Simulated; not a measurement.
H5InO4 (SMILES O.[OH][In]([OH])[OH]), singlet, at a GFN2-xTB geometry (such geometries of metal compounds can be far from the true shape) (all electrons, no relativity), with bond 7-6 at 2.4 times its length; CASSCF(6,6)/STO-3G.

Here is a job for the program.
Input:
```yaml
crystal:
  periodic: [false, false, false]
  atoms:
    - {symbol: In, position_ang: [0.14111914, -0.09339987, -0.09521127]}
    - {symbol: O, position_ang: [1.01104299, 1.63693301, -0.25195585]}
    - {symbol: H, position_ang: [1.95911494, 1.52513465, -0.24190365]}
    - {symbol: O, position_ang: [1.24053138, -1.58938630, 0.47685754]}
    - {symbol: H, position_ang: [0.69516766, -2.33772578, 0.71137381]}
    - {symbol: O, position_ang: [-1.51228324, -0.50128886, -1.06563549]}
    - {symbol: H, position_ang: [-1.18548515, -1.79354911, -2.92750468]}
    - {symbol: O, position_ang: [-1.36543355, 0.93228420, 1.35437956]}
    - {symbol: H, position_ang: [-2.10656782, 0.76496263, 0.75708544]}
    - {symbol: H, position_ang: [-1.07729584, 1.83561626, 1.17104480]}
basis:
  gaussian:
    orbitals: STO-3G
hamiltonian:
  xc: hf
magnetization: {spin_polarized: false}
correlation: {active_space: {window: {electrons: 6, orbitals: 6}}}
```

What does the program print? Leave out banner, timings and long lists.


```
Functional definition: HF
731 factors; integrals over basis functions are off by at most 7.3e-5 eV
mean field evaluation 1: about -162732.8829 eV, gradient 4.4e1 eV
mean field evaluation 2: about -162732.9913 eV, gradient 4.4e1 eV
mean field evaluation 4: about -162746.2834 eV, gradient 6.9e0 eV
mean field evaluation 8: about -162746.5089 eV, gradient 3.0e-1 eV
mean field evaluation 16: about -162721.1462 eV, gradient 1.7e1 eV
mean field evaluation 32: about -162746.5086 eV, gradient 4.5e-1 eV
mean field -162746.51599058 eV, -5980.8241491033 hartree, gradient 1.3e-6 eV, S^2 0.000000; 1 other end points of the search recorded, 0 dependent functions left out
reference -162746.51599058 eV, -5980.8241491033 hartree; 43, 43 occupied and 9, 9 virtual orbitals, 731 factors
state -162753.39695088 eV, -5981.0770197303 hartree
the orbitals are reached from a further start. From the first start the search ends at -162753.08619393 eV, -5981.0655996228 hartree
Total energy: -162753.39695088 eV, -5981.0770197303 hartree
```
